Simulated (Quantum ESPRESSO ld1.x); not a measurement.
The numbers below are computed, except where a source is named.
Problem. Ra IV, 85 electrons, occupied as [Hg] 6p4.5 7p0.5 (fractional occupations, a model configuration). Level of theory: Dirac Kohn-Sham, BLYP, spin-unpolarised, spherical densities, point nucleus; open shells are shared between the two j in proportion to 2j + 1 (ld1.x of Quantum ESPRESSO 7.5). Some entries of the table are withheld. Estimate them.

| orbital | occ. | eigenvalue (Ry) | <r^2> (bohr^2) | <1/r> (bohr^-1) |
|---|---|---|---|---|
| 1s1/2 | 2 | -7648.26 | 0.0002958 | 113.8 |
| 2s1/2 | 2 | -1405.72 | 0.004392 | 28.49 |
| 2p1/2 | 2 | -1353.32 | 0.003055 | 28.40 |
| 2p3/2 | 4 | -1127.13 | 0.004226 | 21.65 |
| 3s1/2 | 2 | -350.105 | 0.02841 | 10.40 |
| 3p1/2 | 2 | -326.387 | (1) | (2) |
| 3p3/2 | 4 | -274.897 | (3) | (4) |
| 3d3/2 | 4 | -236.837 | 0.02404 | 8.426 |
| 3d5/2 | 6 | -226.165 | 0.02571 | 8.052 |
| 4s1/2 | 2 | -87.3670 | 0.1334 | 4.445 |
| 4p1/2 | 2 | -76.8468 | (5) | 4.332 |
| 4p3/2 | 4 | -63.7360 | (6) | 3.719 |
| 4d3/2 | 4 | (7) | 0.1647 | 3.533 |
| 4d5/2 | 6 | (8) | 0.1742 | 3.402 |
| 4f5/2 | 6 | -22.2761 | 0.1749 | 3.112 |
| 4f7/2 | 8 | -21.6710 | 0.1799 | 3.063 |
| 5s1/2 | 2 | -19.7349 | 0.5989 | 1.930 |
| 5p1/2 | 2 | -15.8244 | 0.6620 | 1.815 |
| 5p3/2 | 4 | -12.9405 | 0.8090 | 1.591 |
| 5d3/2 | 4 | -7.27646 | 1.085 | 1.355 |
| 5d5/2 | 6 | -6.86567 | 1.153 | 1.308 |
| 6s1/2 | 2 | -4.43537 | 2.992 | 0.8047 |
| 6p1/2 | 1.5 | -3.35231 | 3.762 | 0.7113 |
| 6p3/2 | 3 | -2.87939 | 4.649 | 0.6294 |
| 6d3/2 | 0 | -1.61019 | (9) | 0.4577 |
| 6d5/2 | 0 | -1.56431 | (10) | 0.4446 |
| 7s1/2 | 0 | -1.54716 | 13.96 | 0.3613 |
| 7p1/2 | 0.166667 | -1.24941 | 18.15 | 0.3170 |
| 7p3/2 | 0.333333 | -1.14320 | 21.27 | 0.2919 |

Solution. 
(1) 3p1/2 <r^2> (bohr^2): 0.02565
(2) 3p1/2 <1/r> (bohr^-1): 10.30
(3) 3p3/2 <r^2> (bohr^2): 0.03185
(4) 3p3/2 <1/r> (bohr^-1): 8.523
(5) 4p1/2 <r^2> (bohr^2): 0.1340
(6) 4p3/2 <r^2> (bohr^2): 0.1629
(7) 4d3/2 eigenvalue (Ry): -46.8350
(8) 4d5/2 eigenvalue (Ry): -44.4013
(9) 6d3/2 <r^2> (bohr^2): 8.601
(10) 6d5/2 <r^2> (bohr^2): 9.079

Cost: the calculation behind this took 1 s of wall time on one thread (processor not recorded).
